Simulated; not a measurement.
The numbers below are computed, except where a source is named.
The fermium ion Fm11+ is in [Hg] 5f(5/2: 6, 7/2: 0) 6p(1/2: 2, 3/2: 1). Level of theory: Dirac Kohn-Sham, BLYP, spin-unpolarised, spherical densities, finite nucleus; Fermi nuclear charge, rms radius of each element as measured or else 0.836 A^(1/3) + 0.57 fm (a radial shooting solver on a logarithmic mesh with Libxc functionals). Sub-shells are occupied by j as written (lower j first in brackets). One electron is removed from 5f5/2, 6p3/2, 6p1/2, 6s1/2 in turn, with full relaxation. Which removal costs least, and what does each cost?

Answer. 6p3/2 184.37 eV; 5f5/2 195.95 eV; 6p1/2 209.27 eV; 6s1/2 237.62 eV. The 6p3/2 electron leaves first.

Timing: 5 timed runs behind this took 0.24 s of wall time each, on one thread (processor not recorded).
